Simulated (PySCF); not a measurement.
**A ladder of Hamiltonians for Hs¹⁰²⁺ (hassium, charge +102)**

Occupied: 1s1/2, 2s1/2, 2p1/2. Hartree-Fock calculated with PySCF 2.14 in an even-tempered Gaussian basis (15 s from 39 bohr⁻², ratio 2.7; 14 p from 47 bohr⁻², ratio 2.7), Gaussian nucleus throughout. NR is non-relativistic, sf-X2C the spin-free one-electron X2C Hamiltonian, X2C adds the bare one-electron spin-orbit term, X2C-SNSO screens it by Boettger's factors, DC is four-component Dirac-Coulomb, and the Gaunt and Breit terms are added at first order (total energies over the DC spinors, levels after relaxing the spinors in that mean field). QED terms are absent. Levels marked empty are virtual spinors of this ion.

```csv
Hamiltonian,E (hartree),E − E(DC) (hartree),CPU seconds
X2C,-21417.3268,9.4777,0.19
X2C-SNSO,-21401.9137,24.8908,0.19
DC,-21426.8045,0.0000,9.7
DC+Gaunt,-21386.6130,40.1915,16
DC+Breit,-21388.4333,38.3712,45
```

| level (eV) | X2C | X2C-SNSO | DC | DC+Gaunt | DC+Breit |
| --- | --- | --- | --- | --- | --- |
| 1s1/2 | -188750.2 | -188762.4 | -189067.2 | -188283.7 | -188307.5 |
| 2s1/2 | -47943.2 | -47946.7 | -48002.9 | -47907.7 | -47916.6 |
| 2p1/2 | -47623.2 | -47415.7 | -47505.0 | -47313.8 | -47329.1 |
| 2p3/2 (empty) | -37544.6 | -37581.6 | -37595.2 | -37526.3 | -37542.5 |
| 3s1/2 (empty) | -19634.4 | -19635.2 | -19649.8 | -19623.9 | -19627.8 |

Weight of the small component: 1s1/2 0.188, 2s1/2 0.0477, 2p1/2 0.0479, 2p3/2 0.0378, 3s1/2 0.0194.

Koopmans' value for the highest occupied level at DC+Breit: 47329.1 eV, against an ionisation energy of 47300 ± 500 eV (theoretical estimate listed by NIST; NIST Atomic Spectra Database, ionization energies); the former lacks relaxation, correlation, QED and recoil.

The whole ladder took 73 s of wall time on 1 thread of Neoverse-V2 (shared host), launched as `OMP_NUM_THREADS=1 python relrun2.py TASK.json OUT` (a driver that calls PySCF for each Hamiltonian).
